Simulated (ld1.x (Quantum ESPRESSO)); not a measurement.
# beryllium (Be): ultrasoft pseudisation with PBE, scalar-relativistic reference atom.

Input for ld1.x (Quantum ESPRESSO) 7.5:

```
&input
   title='Be', zed=4., rel=1, dft='PBE', iswitch=3,
   config='[He] 2s2 2p0',
   nld=2, rlderiv=4.60, eminld=-10.0, emaxld=5.0, deld=0.04
 /
 &inputp
   pseudotype=3, tm=.true., lloc=-1, rcloc=2.30,
   nlcc=.false.,
   which_augfun='PSQ', rmatch_augfun_nc=.true.,
   file_pseudopw='Be.UPF', file_wfcaegen='ae.wfc', file_wfcncgen='nc.wfc', file_beta='beta', file_chi='chi', file_wfcusgen='us.wfc'
 /
4
1S  1  0   2.00   0.00  0.65  0.70  0.0
2S  2  0   2.00   0.00  0.65  0.70  0.0
2P  2  1   0.00   0.00  3.15  4.25  0.0
2P  2  1   0.00   2.50  3.15  4.25  0.0
 &test
   configts(1)='1s2 2s2 2p0'
 /
```

Command:

```bash
ld1.x < Be.in > Be.out
```

Resulting log (shortened: banner, matrices, multipoles, cross overlaps and the repeated all-electron block are left out):

```
Program LD1 v.7.5
     --------------------------- All-electron run ----------------------------

     Be
     scalar relativistic calculation

     atomic number is  4.00
     dft =PBE   lsd =0 sic =0 latt =0  beta=0.20 tr2=1.0E-14
     Exchange-correlation= PBE
                           (   1   4   3   4   0   0   0)
     mesh =1041 r(mesh) = 100.85720 a.u. xmin = -7.00 dx = 0.01250
     1 Ry =  13.60569312 eV, c = 137.03599908

     n l     nl                  e(Ry)          e(Ha)          e(eV)
     1 0     1S 1( 2.00)        -7.8065        -3.9033      -106.2130
     2 0     2S 1( 2.00)        -0.4123        -0.2062        -5.6098
     2 1     2P 1( 0.00)        -0.1484        -0.0742        -2.0185

     final scf error:  5.8E-15 reached in  21 iterations

     Etot =     -29.265949 Ry,     -14.632974 Ha,    -398.183518 eV

     Ekin =      29.133169 Ry,      14.566584 Ha,     396.376955 eV
     Encl =     -67.300390 Ry,     -33.650195 Ha,    -915.668457 eV
     Eh   =      14.340977 Ry,       7.170488 Ha,     195.118930 eV
     Exc  =      -5.439704 Ry,      -2.719852 Ha,     -74.010946 eV

     normalization and overlap integrals

     s(1S/1S) =  1.000000  <r> =   0.4208  <r2> =    0.2416  r(max) =   0.2661
     s(2S/2S) =  1.000000  <r> =   2.6034  <r2> =    8.1460  r(max) =   2.0415
     s(2P/2P) =  1.000000  <r> =   3.2186  <r2> =   13.2412  r(max) =   2.2846

     ------------------------ End of All-electron run ------------------------

     --------------------- Generating US pseudopotential ---------------------

      Generating local potential from pseudized AE potential:
      Matching radius rcloc =   2.3000

      Local pseudo, rcloc= 2.313 Estimated cut-off energy=     4.42 Ry
      Wfc-us  1S rcutus= 0.697  Estimated cut-off energy=   102.51 Ry
      Wfc-us  2S rcutus= 0.697  Estimated cut-off energy=   207.72 Ry
      Wfc-us  2P rcutus= 4.215  Estimated cut-off energy=     4.47 Ry
      Wfc-us  2P rcutus= 4.215  Estimated cut-off energy=     8.53 Ry

     Q pseudized with Bessel functions
     Expected ecutrho=     644.2366 due to l1=  0   l2=  1

     ------------------- End of pseudopotential generation -------------------

     Computing logarithmic derivative in   4.57211

       Warning: n=1, l=0 expected 0 nodes, found 1
       Setting wfc to zero for this iteration
       (This warning will only be printed once per wavefunction)

     Computing logarithmic derivative in   4.57211
     Computing the partial wave expansion
     R is outside the sphere for l=    0 j= 0.00
     R is outside the sphere for l=    0 j= 0.00
     R is outside the sphere for l=    1 j= 0.00
     R is outside the sphere for l=    1 j= 0.00

     ---------------------- Testing the pseudopotential ----------------------

     Be
     scalar relativistic calculation

     atomic number is  4.00   valence charge is  4.00
     dft =PBE   lsd =0 sic =0 latt =0  beta=0.20 tr2=1.0E-14
     mesh =1041 r(mesh) = 100.85720 xmin = -7.00 dx = 0.01250

     n l     nl             e AE (Ry)        e PS (Ry)    De AE-PS (Ry)
     1 0     1S   1( 2.00)       -7.80651       -7.80645       -0.00007
     2 0     2S   1( 2.00)       -0.41231       -0.41231       -0.00000
     2 1     2P   1( 0.00)       -0.14836       -0.14835       -0.00000

     eps = 9.8E-15  iter =  5

     Etot =     -29.265949 Ry,     -14.632974 Ha,    -398.183518 eV
     Etotps =   -28.934719 Ry,     -14.467360 Ha,    -393.676912 eV

     Ekin =      14.490739 Ry,       7.245370 Ha,     197.156554 eV
     Encl =     -28.415812 Ry,     -14.207906 Ha,    -386.616820 eV
     Ehrt =      13.966816 Ry,       6.983408 Ha,     190.028209 eV
     Ecxc =      -5.220060 Ry,      -2.610030 Ha,     -71.022530 eV
     Epseu=     -23.756403 Ry,     -11.878201 Ha,    -323.222325 eV

     ---------------------- End of pseudopotential test ----------------------
```

Generation and configuration tests took about 1.3 s on one core of a shared server CPU.
